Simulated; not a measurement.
A set of 12 reactions (ligand exchange), with CCSD(T)/CBS values in kJ/mol:

```tsv
reaction	ΔE
`O[P]([AlH2])[SiH3]` + `O[SiH3]` → `[AlH2][O][SiH3]` + `OP[SiH3]`	-120.0
`CBC[SeH]` + `NC=[Se]` → `CBNC=[Se]` + `C[SeH]`	-88.2
`OP[SiH2][SiH3]` + `N[SiH2]F` → `F[SiH2]N[SiH3]` + `OP[SiH3]`	-45.7
`[SiH3][O][Mg][N]([SiH3])[SiH3]` + `O[Si]1(O)CO1` → `O[Si]1(O[SiH3])CO1` + `[OH][Mg][N]([SiH3])[SiH3]`	21.8
`CB(O)O` + CH₃NH₂ → `CNB(C)O` + H₂O	9.6
`FC[SiH]([SiH3])[SiH3]` + `CC[SeH]` → `CC[Se][SiH3]` + `FC[SiH2][SiH3]`	-53.4
`C[SiH]1[SiH2]B1[SiH3]` + `CO[AsH2]` → `CO[AsH][SiH3]` + `C[SiH]1B[SiH2]1`	5.2
`[SiH3]O[CH](S)[InH2]` + HBr → `[Br][InH2]` + `[SiH3]OCS`	-161.3
`[CH3][Ga]([SiH3])[SH]` + `CC(N)N` → `CC(N)N[SiH3]` + `[CH3][GaH][SH]`	-22.1
`O=C=[N][SnH3]` + `OC(F)(F)F` → `FC(F)(F)[O][SnH3]` + `N=C=O`	5.9
`N[SiH2]C[SiH2]Cl` + `[NH2][GeH2][Cl]` → `Cl[SiH2][NH][GeH2][Cl]` + `C[SiH2]N`	-56.8
`NC[SeH]` + `OPO` → `OP(O)[SeH]` + CH₃NH₂	-72.2
```

Calculated with an electronic-structure code (gas phase, PBE0-D4/def2-TZVP geometries, no zero-point term in ΔE). CBS: MP2 limit from def2 TZ/QZ plus the TZ coupled-cluster correction, frozen cores. This one scheme is used for every species. DFT in def2-TZVPP. B3LYP here is the variant with VWN-RPA as its local correlation; programs differ in this. Elements past krypton have def2 core potentials. For As, Br, Ga, Ge, In, Mg, Se, Sn outer-core shells are correlated without core-valence functions, which leaves a few kJ/mol of doubt a bond. Scalar relativity is left out up to krypton. One conformer a species, not always the lowest. Close contacts that the SMILES don't draw, and that count in the energies: Se···B 2.35 Å in `CBC[SeH]`.

Question: Give the mean, mean absolute and largest difference (level minus CCSD(T)/CBS, kJ/mol) for: PBE-D4, PBE0-D4, B3LYP-D4, ωB97X-V, PBE, r2SCAN, HF/def2-TZVPP, CCSD/def2-TZVPP, CCSD(T)/def2-TZVPP, MP2/def2-QZVPP, SCS-MP2/def2-QZVPP, HF/CBS(def2), MP2/CBS(def2), CCSD/CBS(def2). (Estimate.)

Answer: The calculation gave: 
```json
{"level": "PBE-D4", "mean": "6.7", "mean absolute": "10.1", "largest": "22.4"}
{"level": "PBE0-D4", "mean": "4.4", "mean absolute": "6.4", "largest": "15.3"}
{"level": "B3LYP-D4", "mean": "-1.8", "mean absolute": "3.5", "largest": "-6.5"}
{"level": "ωB97X-V", "mean": "-0.5", "mean absolute": "3.3", "largest": "-8.7"}
{"level": "PBE", "mean": "6.2", "mean absolute": "9.1", "largest": "20.9"}
{"level": "r2SCAN", "mean": "0.9", "mean absolute": "5.1", "largest": "-12.3"}
{"level": "HF/def2-TZVPP", "mean": "-10.4", "mean absolute": "17.1", "largest": "-54.3"}
{"level": "CCSD/def2-TZVPP", "mean": "-0.3", "mean absolute": "4.4", "largest": "9.3"}
{"level": "CCSD(T)/def2-TZVPP", "mean": "1.3", "mean absolute": "2.5", "largest": "7.1"}
{"level": "MP2/def2-QZVPP", "mean": "-1.3", "mean absolute": "3.6", "largest": "-7.3"}
{"level": "SCS-MP2/def2-QZVPP", "mean": "-3.1", "mean absolute": "5.3", "largest": "-11.0"}
{"level": "HF/CBS(def2)", "mean": "-11.3", "mean absolute": "17.6", "largest": "-54.6"}
{"level": "MP2/CBS(def2)", "mean": "-1.6", "mean absolute": "3.5", "largest": "-8.8"}
{"level": "CCSD/CBS(def2)", "mean": "-1.6", "mean absolute": "2.6", "largest": "-8.2"}
```

The largest T1 diagnostic in the set is 0.018, for `N=C=O` (customary mark 0.02).

CCSD(T)/CBS is a level of theory with its own doubt, and the functionals carry their triple-zeta basis error, so these figures describe this set and don't rank the functionals.

Wall-clock times of runs on species here (2 to 15 atoms): PBE-D4/def2-TZVPP single point (46 runs), 0.25 to 37 s each on 2 to 4 threads, plus one NVIDIA H100 GPU for 5 of the runs; B3LYP-D4/def2-TZVPP single point (46 runs), 0.25 to 24 s each on 2 to 4 threads, plus one NVIDIA H100 GPU for 5 of the runs; wB97X-V/def2-TZVPP single point (46 runs), 0.5 to 23 s each on 2 to 4 threads, plus one NVIDIA H100 GPU for 5 of the runs; MP2/def2-QZVPP single point (40 runs), 3.6 to 46 s each on 2 to 4 threads, plus one NVIDIA H100 GPU for 6 of the runs; PBE0-D4/def2-TZVP relaxation (46 runs), 0.8 s to 2.6 min each on 2 to 4 threads, plus one NVIDIA H100 GPU for 6 of the runs; PBE0-D4/def2-TZVP vibrational analysis (35 runs), 0.8 s to 13 min each on 2 to 4 threads, plus one NVIDIA H100 GPU for 2 of the runs. They ran on various AMD EPYC, Arm Neoverse and Intel Xeon processors (where recorded). Some hosts and some GPUs were shared, and the program was a development build.
